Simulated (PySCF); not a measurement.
PySCF job for C3H4BrCl, SMILES C/C=C(\Cl)Br, PBE/def2-TZVP. The structure is a stationary point at TPSSh-D3(BJ)/def2-SVP.

```python
import numpy as np
from pyscf import gto, scf, dft, lo
from pyscf.data import radii
from pyscf.prop.polarizability import rks as pol

mol = gto.M(
    atom='''
    C    -1.09441181   -2.70071305    0.00000000
    C    -1.12591216   -1.20513146   -0.00000001
    C    -0.05709526   -0.39630722    0.00000000
    Cl    1.58408466   -0.96582322   -0.00000000
    Br   -0.22454093    1.49196757    0.00000000
    H    -1.61881840   -3.09547359   -0.88660829
    H    -0.06515184   -3.08265267    0.00000000
    H    -1.61881840   -3.09547358    0.88660829
    H    -2.10320266   -0.71335982    0.00000000
    ''',
    basis='def2-TZVP',
    charge=0,
    spin=0,
    symmetry=True,
    max_memory=1600,
    verbose=4,
)
mf = dft.RKS(mol, xc='pbe').density_fit(auxbasis='def2-universal-jkfit')
mf.grids.level = 3
mf.conv_tol = 1e-10
mf.max_cycle = 100
mf.kernel()
mf.analyze()

dm = mf.make_rdm1()
dma, dmb = (dm[0], dm[1]) if dm.ndim == 3 else (dm / 2, dm / 2)
S, Zs, sl = mol.intor('int1e_ovlp'), mol.atom_charges(), mol.aoslice_by_atom()[:, 2:]
def atom_sum(d, blocks=sl):
    return np.array([d[p0:p1].sum() for p0, p1 in blocks])
pop = {'Mulliken': (atom_sum(np.diag(dma @ S)), atom_sum(np.diag(dmb @ S)))}
for name, c in (('lowdin', lo.orth_ao(mol, 'lowdin', pre_orth_ao=None)), ('meta_lowdin', lo.orth_ao(mol, 'meta_lowdin'))):
    c = S @ c
    pop[name] = (atom_sum(np.diag(c.T @ dma @ c)), atom_sum(np.diag(c.T @ dmb @ c)))
orbo = mf.mo_coeff[:, mf.mo_occ > 0]
c = S @ lo.vec_lowdin(lo.iao.iao(mol, orbo), S)
ref = lo.iao.reference_mol(mol).aoslice_by_atom()[:, 2:]
pop['IAO'] = (atom_sum(np.diag(c.T @ dma @ c), ref), atom_sum(np.diag(c.T @ dmb @ c), ref))
for name, (a, b) in pop.items():
    print(name, 'charges', (Zs - a - b).round(4), 'spin', (a - b).round(4))
PS, RS = (dma + dmb) @ S, (dma - dmb) @ S
mayer = np.array([[(PS[a:b, c:d] * PS[c:d, a:b].T + RS[a:b, c:d] * RS[c:d, a:b].T).sum() for c, d in sl] for a, b in sl])
c = S @ lo.orth_ao(mol, 'lowdin', pre_orth_ao=None)
wa, wb = c.T @ dma @ c, c.T @ dmb @ c
wiberg = np.array([[2 * (wa[a:b, e:f]**2 + wb[a:b, e:f]**2).sum() for e, f in sl] for a, b in sl])
for i in range(mol.natm):
    for j in range(i):
        if max(mayer[i, j], wiberg[i, j]) > 0.1:
            print(f'bond order {mol.atom_symbol(j)}{j + 1}-{mol.atom_symbol(i)}{i + 1}: Mayer {mayer[i, j]:.3f}, Wiberg (Lowdin) {wiberg[i, j]:.3f}')
# multipoles about the centre of nuclear charge
Zn = np.array([gto.charge(mol.atom_pure_symbol(i)) for i in range(mol.natm)])
O = Zn @ mol.atom_coords() / Zn.sum()
R = mol.atom_coords() - O
with mol.with_common_orig(O):
    r, rr = mol.intor('int1e_r'), mol.intor('int1e_rr').reshape(3, 3, mol.nao, mol.nao)
dip = (Zs @ R - np.einsum('xij,ij->x', r, dma + dmb)) * 2.541746473
q2 = np.einsum('a,ax,ay->xy', Zs, R, R) - np.einsum('xyij,ij->xy', rr, dma + dmb)
quad = (1.5 * q2 - 0.5 * np.trace(q2) * np.eye(3)) * 1.3450342
print('dipole / D', dip.round(4), 'traceless quadrupole (Buckingham) / D A', quad.round(4))
# charges fitted to the electrostatic potential on shells of 1.4 to 2.0 van der Waals radii
rv = radii.VDW[Zn]
leb = dft.LebedevGrid.MakeAngularGrid(50)[:, :3]
pts = np.vstack([p for s in (1.4, 1.6, 1.8, 2.0) for i in range(mol.natm) for p in [mol.atom_coord(i) + s * rv[i] * leb]
                 for p in [p[(np.linalg.norm(p[:, None] - mol.atom_coords(), axis=2) >= s * rv - 1e-6).all(1)]]])
A = 1 / np.linalg.norm(pts[:, None] - mol.atom_coords(), axis=2)
V = A @ Zs - np.hstack([np.einsum('gij,ij->g', mol.intor('int1e_grids', grids=p), dma + dmb) for p in np.array_split(pts, 40)])
n = mol.natm
esp = np.linalg.solve(np.block([[A.T @ A, np.ones((n, 1))], [np.ones((1, n)), np.zeros((1, 1))]]), np.r_[A.T @ V, mol.charge])[:n]
print('ESP charges', esp.round(4))
p = pol.Polarizability(mf)
p.max_cycle_cphf = 60
try:
    alpha = p.polarizability()
except RuntimeError as err:
    print('polarisability failed:', err)
```

Program output:

```
PySCF version 2.14.0

[INPUT] verbose = 4
[INPUT] num. atoms = 9
[INPUT] num. electrons = 74
[INPUT] charge = 0
[INPUT] spin (= nelec alpha-beta = 2S) = 0
[INPUT] symmetry True subgroup None
[INPUT] Mole.unit = angstrom
[INPUT] Symbol           X                Y                Z      unit          X                Y                Z       unit  Magmom
[INPUT]  1 C     -1.094411810000  -2.700713050000   0.000000000000 AA   -2.068138588390  -5.103608005539   0.000000000000 Bohr   0.0
[INPUT]  2 C     -1.125912160000  -1.205131460000  -0.000000010000 AA   -2.127665622717  -2.277368403497  -0.000000018897 Bohr   0.0
[INPUT]  3 C     -0.057095260000  -0.396307220000   0.000000000000 AA   -0.107894404411  -0.748912106988   0.000000000000 Bohr   0.0
[INPUT]  4 Cl     1.584084660000  -0.965823220000   0.000000000000 AA    2.993486165525  -1.825141370546   0.000000000000 Bohr   0.0
[INPUT]  5 Br    -0.224540930000   1.491967570000   0.000000000000 AA   -0.424320861455   2.819410094033   0.000000000000 Bohr   0.0
[INPUT]  6 H     -1.618818400000  -3.095473590000  -0.886608290000 AA   -3.059123421407  -5.849597310924  -1.675446847869 Bohr   0.0
[INPUT]  7 H     -0.065151840000  -3.082652670000   0.000000000000 AA   -0.123119134111  -5.825369283459   0.000000000000 Bohr   0.0
[INPUT]  8 H     -1.618818400000  -3.095473580000   0.886608290000 AA   -3.059123421407  -5.849597292027   1.675446847869 Bohr   0.0
[INPUT]  9 H     -2.103202660000  -0.713359820000   0.000000000000 AA   -3.974477011857  -1.348054688069   0.000000000000 Bohr   0.0

nuclear repulsion = 381.074647865559
point group symmetry = Cs
symmetry origin: [-2.55368375e-10  4.34126281e-09 -1.53221037e-09]
symmetry axis x: [1.00000000e+00 1.16361069e-09 1.00330914e-09]
symmetry axis y: [ 1.16361069e-09 -1.00000000e+00 -4.64409540e-10]
symmetry axis z: [-1.00330914e-09 -4.64409581e-10  1.00000000e+00]
num. orbitals of irrep A' = 136
num. orbitals of irrep A" = 66
number of shells = 78
number of NR pGTOs = 336
[...]
MO #162 (A" #54), energy= 3.06412125407457 occ= 0
MO #163 (A' #109), energy= 3.09564518332759 occ= 0
MO #164 (A" #55), energy= 3.1484606873772 occ= 0
MO #165 (A' #110), energy= 3.15402785205948 occ= 0
MO #166 (A" #56), energy= 3.18237770372748 occ= 0
MO #167 (A" #57), energy= 3.24868757961595 occ= 0
MO #168 (A' #111), energy= 3.32680888334111 occ= 0
MO #169 (A" #58), energy= 3.34293307520035 occ= 0
MO #170 (A' #112), energy= 3.35477856365745 occ= 0
MO #171 (A' #113), energy= 3.43697869480018 occ= 0
MO #172 (A' #114), energy= 3.46053683047975 occ= 0
MO #173 (A' #115), energy= 3.53545279705164 occ= 0
MO #174 (A" #59), energy= 3.58167995163892 occ= 0
MO #175 (A' #116), energy= 3.58576457930147 occ= 0
MO #176 (A" #60), energy= 3.61822157969501 occ= 0
MO #177 (A' #117), energy= 3.74688467511477 occ= 0
MO #178 (A' #118), energy= 3.83955240015532 occ= 0
MO #179 (A" #61), energy= 3.88240031530338 occ= 0
MO #180 (A" #62), energy= 3.92433984532624 occ= 0
MO #181 (A' #119), energy= 3.94004125298278 occ= 0
MO #182 (A' #120), energy= 4.03725051811076 occ= 0
MO #183 (A" #63), energy= 4.04757718665437 occ= 0
MO #184 (A' #121), energy= 4.08689017535388 occ= 0
MO #185 (A' #122), energy= 4.12167519830457 occ= 0
MO #186 (A" #64), energy= 4.23377114556218 occ= 0
MO #187 (A' #123), energy= 4.23961775051124 occ= 0
MO #188 (A' #124), energy= 4.36899362758163 occ= 0
MO #189 (A" #65), energy= 4.37194230493639 occ= 0
MO #190 (A' #125), energy= 4.45913231091875 occ= 0
MO #191 (A' #126), energy= 4.51985665551634 occ= 0
MO #192 (A' #127), energy= 4.65427968176219 occ= 0
MO #193 (A' #128), energy= 4.71325515433402 occ= 0
MO #194 (A' #129), energy= 4.83441815465524 occ= 0
MO #195 (A' #130), energy= 7.50113252348527 occ= 0
MO #196 (A" #66), energy= 10.5281162338963 occ= 0
MO #197 (A' #131), energy= 10.5928537810385 occ= 0
MO #198 (A' #132), energy= 11.0922269282537 occ= 0
MO #199 (A' #133), energy= 21.7034401420908 occ= 0
MO #200 (A' #134), energy= 22.0155964754821 occ= 0
MO #201 (A' #135), energy= 22.3993810619513 occ= 0
MO #202 (A' #136), energy= 25.3363144904108 occ= 0
 ** Mulliken pop on meta-lowdin orthogonal AOs  **
 ** Mulliken pop  **
pop of  0 C 1s            1.99985
pop of  0 C 2s            1.02688
pop of  0 C 3s            0.00254
pop of  0 C 4s            0.00098
pop of  0 C 5s            0.00003
pop of  0 C 2px           1.14878
pop of  0 C 2py           1.02101
pop of  0 C 2pz           1.12996
pop of  0 C 3px           0.00243
pop of  0 C 3py           0.00325
pop of  0 C 3pz           0.00199
pop of  0 C 4px           0.00025
pop of  0 C 4py           0.00063
pop of  0 C 4pz           0.00011
pop of  0 C 3dxy          0.00033
pop of  0 C 3dyz          0.00070
pop of  0 C 3dz^2         0.00096
pop of  0 C 3dxz          0.00098
pop of  0 C 3dx2-y2       0.00126
pop of  0 C 4dxy          0.00040
pop of  0 C 4dyz          0.00009
pop of  0 C 4dz^2         0.00010
pop of  0 C 4dxz          0.00008
pop of  0 C 4dx2-y2       0.00008
pop of  0 C 4f-3          0.00065
pop of  0 C 4f-2          0.00006
pop of  0 C 4f-1          0.00040
pop of  0 C 4f+0          0.00002
pop of  0 C 4f+1          0.00089
pop of  0 C 4f+2          0.00002
pop of  0 C 4f+3          0.00011
pop of  1 C 1s            1.99985
pop of  1 C 2s            0.99405
pop of  1 C 3s            0.00373
pop of  1 C 4s            0.00050
pop of  1 C 5s            0.00008
pop of  1 C 2px           1.07555
pop of  1 C 2py           1.02168
pop of  1 C 2pz           1.00586
pop of  1 C 3px           0.00446
pop of  1 C 3py           0.00402
pop of  1 C 3pz           0.00369
pop of  1 C 4px           0.00097
pop of  1 C 4py           0.00069
pop of  1 C 4pz           0.00022
pop of  1 C 3dxy          0.00146
pop of  1 C 3dyz          0.00064
pop of  1 C 3dz^2         0.00199
pop of  1 C 3dxz          0.00037
pop of  1 C 3dx2-y2       0.00098
pop of  1 C 4dxy          0.00035
pop of  1 C 4dyz          0.00013
pop of  1 C 4dz^2         0.00012
pop of  1 C 4dxz          0.00011
pop of  1 C 4dx2-y2       0.00043
pop of  1 C 4f-3          0.00094
pop of  1 C 4f-2          0.00004
pop of  1 C 4f-1          0.00047
pop of  1 C 4f+0          0.00028
pop of  1 C 4f+1          0.00049
pop of  1 C 4f+2          0.00004
pop of  1 C 4f+3          0.00019
pop of  2 C 1s            1.99987
pop of  2 C 2s            1.03970
pop of  2 C 3s            0.00469
pop of  2 C 4s            0.00124
pop of  2 C 5s            0.00009
pop of  2 C 2px           0.92938
pop of  2 C 2py           0.91417
pop of  2 C 2pz           1.13671
pop of  2 C 3px           0.00556
pop of  2 C 3py           0.00396
pop of  2 C 3pz           0.00095
pop of  2 C 4px           0.00122
pop of  2 C 4py           0.00139
pop of  2 C 4pz           0.00026
pop of  2 C 3dxy          0.00340
pop of  2 C 3dyz          0.00207
pop of  2 C 3dz^2         0.00316
pop of  2 C 3dxz          0.00218
pop of  2 C 3dx2-y2       0.00258
pop of  2 C 4dxy          0.00014
pop of  2 C 4dyz          0.00012
pop of  2 C 4dz^2         0.00021
pop of  2 C 4dxz          0.00009
pop of  2 C 4dx2-y2       0.00035
pop of  2 C 4f-3          0.00119
pop of  2 C 4f-2          0.00002
pop of  2 C 4f-1          0.00075
pop of  2 C 4f+0          0.00079
pop of  2 C 4f+1          0.00087
pop of  2 C 4f+2          0.00006
pop of  2 C 4f+3          0.00041
pop of  3 Cl 1s           1.99999
pop of  3 Cl 2s           1.99963
pop of  3 Cl 3s           1.86740
pop of  3 Cl 4s           0.00307
pop of  3 Cl 5s           0.00022
pop of  3 Cl 2px          1.99986
pop of  3 Cl 2py          1.99989
pop of  3 Cl 2pz          1.99990
pop of  3 Cl 3px          1.32068
pop of  3 Cl 3py          1.86948
pop of  3 Cl 3pz          1.92215
pop of  3 Cl 4px          0.00465
pop of  3 Cl 4py          0.00281
pop of  3 Cl 4pz          0.00162
pop of  3 Cl 5px          0.00039
pop of  3 Cl 5py          0.00016
pop of  3 Cl 5pz          0.00013
pop of  3 Cl 6px          0.00006
pop of  3 Cl 6py          0.00014
pop of  3 Cl 6pz          0.00006
pop of  3 Cl 3dxy         0.00413
pop of  3 Cl 3dyz         0.00053
pop of  3 Cl 3dz^2        0.00255
pop of  3 Cl 3dxz         0.00550
pop of  3 Cl 3dx2-y2      0.00546
pop of  3 Cl 4dxy         0.00029
pop of  3 Cl 4dyz         0.00004
pop of  3 Cl 4dz^2        0.00001
pop of  3 Cl 4dxz         0.00008
pop of  3 Cl 4dx2-y2      0.00020
pop of  3 Cl 4f-3         0.00033
pop of  3 Cl 4f-2         0.00008
pop of  3 Cl 4f-1         0.00005
pop of  3 Cl 4f+0         0.00011
pop of  3 Cl 4f+1         0.00022
pop of  3 Cl 4f+2         0.00011
pop of  3 Cl 4f+3         0.00027
pop of  4 Br 1s           1.99997
pop of  4 Br 2s           1.99923
pop of  4 Br 3s           1.99775
pop of  4 Br 4s           1.91988
pop of  4 Br 5s           0.00288
pop of  4 Br 6s           0.00184
pop of  4 Br 2px          1.99998
pop of  4 Br 2py          1.99998
pop of  4 Br 2pz          1.99998
pop of  4 Br 3px          1.99975
pop of  4 Br 3py          1.99958
pop of  4 Br 3pz          1.99975
pop of  4 Br 4px          1.95802
pop of  4 Br 4py          1.16091
pop of  4 Br 4pz          1.93638
pop of  4 Br 5px          0.00235
pop of  4 Br 5py          0.00452
pop of  4 Br 5pz          0.00131
pop of  4 Br 6px          0.00019
pop of  4 Br 6py          0.00049
pop of  4 Br 6pz          0.00017
pop of  4 Br 3dxy         1.99986
pop of  4 Br 3dyz         1.99987
pop of  4 Br 3dz^2        1.99988
pop of  4 Br 3dxz         1.99990
pop of  4 Br 3dx2-y2      1.99986
pop of  4 Br 4dxy         0.00156
pop of  4 Br 4dyz         0.00424
pop of  4 Br 4dz^2        0.00157
pop of  4 Br 4dxz         0.00037
pop of  4 Br 4dx2-y2      0.00425
pop of  4 Br 5dxy         0.00062
pop of  4 Br 5dyz         0.00006
pop of  4 Br 5dz^2        0.00004
pop of  4 Br 5dxz         0.00010
pop of  4 Br 5dx2-y2      0.00010
pop of  4 Br 6dxy         0.00003
pop of  4 Br 6dyz         0.00001
pop of  4 Br 6dz^2        0.00002
pop of  4 Br 6dxz         0.00001
pop of  4 Br 6dx2-y2      0.00003
pop of  4 Br 4f-3         0.00050
pop of  4 Br 4f-2         0.00005
pop of  4 Br 4f-1         0.00029
pop of  4 Br 4f+0         0.00015
pop of  4 Br 4f+1         0.00003
pop of  4 Br 4f+2         0.00022
pop of  4 Br 4f+3         0.00029
pop of  5 H 1s            0.85926
pop of  5 H 2s            0.00397
pop of  5 H 3s            0.00251
pop of  5 H 2px           0.00017
pop of  5 H 2py           0.00018
pop of  5 H 2pz           0.00039
pop of  6 H 1s            0.86021
pop of  6 H 2s            0.00414
pop of  6 H 3s            0.00256
pop of  6 H 2px           0.00053
pop of  6 H 2py           0.00018
pop of  6 H 2pz           0.00005
pop of  7 H 1s            0.85926
pop of  7 H 2s            0.00397
pop of  7 H 3s            0.00251
pop of  7 H 2px           0.00017
pop of  7 H 2py           0.00018
pop of  7 H 2pz           0.00039
pop of  8 H 1s            0.85157
pop of  8 H 2s            0.00505
pop of  8 H 3s            0.00285
pop of  8 H 2px           0.00059
pop of  8 H 2py           0.00027
pop of  8 H 2pz           0.00029
 [note: PySCF takes these on meta-Lowdin orbitals]
 ** Mulliken atomic charges  **
charge of    0C =     -0.34580
charge of    1C =     -0.12439
charge of    2C =     -0.05754
charge of    3Cl =     -0.01224
charge of    4Br =      0.00120
charge of    5H =      0.13353
charge of    6H =      0.13233
charge of    7H =      0.13353
charge of    8H =      0.13938
Dipole moment(X, Y, Z, Debye): -1.21786, -1.33522, -0.00000
Mulliken charges [-0.3125 -0.1542  0.0462 -0.0627 -0.0416  0.1309  0.1276  0.1309  0.1352] spin [0. 0. 0. 0. 0. 0. 0. 0. 0.]
lowdin charges [-0.3009 -0.2441 -0.7408  0.4     0.3322  0.1368  0.127   0.1368  0.153 ] spin [0. 0. 0. 0. 0. 0. 0. 0. 0.]
meta_lowdin charges [-0.3458 -0.1244 -0.0575 -0.0122  0.0012  0.1335  0.1323  0.1335  0.1394] spin [0. 0. 0. 0. 0. 0. 0. 0. 0.]
IAO charges [-0.4329 -0.1581 -0.1183  0.0118  0.0417  0.1626  0.1605  0.1626  0.1702] spin [0. 0. 0. 0. 0. 0. 0. 0. 0.]
bond order C1-C2: Mayer 1.005, Wiberg (Lowdin) 1.318
bond order C1-C3: Mayer 0.030, Wiberg (Lowdin) 0.226
bond order C2-C3: Mayer 1.805, Wiberg (Lowdin) 2.028
bond order C2-Cl4: Mayer 0.064, Wiberg (Lowdin) 0.221
bond order C3-Cl4: Mayer 1.148, Wiberg (Lowdin) 1.712
bond order C2-Br5: Mayer 0.072, Wiberg (Lowdin) 0.245
bond order C3-Br5: Mayer 1.084, Wiberg (Lowdin) 1.631
bond order Cl4-Br5: Mayer 0.053, Wiberg (Lowdin) 0.143
bond order C1-H6: Mayer 0.947, Wiberg (Lowdin) 0.883
bond order C1-H7: Mayer 0.960, Wiberg (Lowdin) 0.891
bond order C1-H8: Mayer 0.947, Wiberg (Lowdin) 0.883
bond order C2-H9: Mayer 0.933, Wiberg (Lowdin) 0.811
bond order C3-H9: Mayer 0.000, Wiberg (Lowdin) 0.125
dipole / D [-1.2179 -1.3352 -0.    ] traceless quadrupole (Buckingham) / D A [[ 0.6822  2.5804  0.    ]
 [ 2.5804  3.3231  0.    ]
 [ 0.      0.     -4.0053]]
ESP charges [-0.3493  0.136  -0.212   0.02   -0.0157  0.1172  0.1123  0.1172  0.0742]
Isotropic polarizability 71.6181726978
Polarizability anisotropy 40.5664926893
```

The run converged.

Cost: about 70 core-seconds (a rough figure).
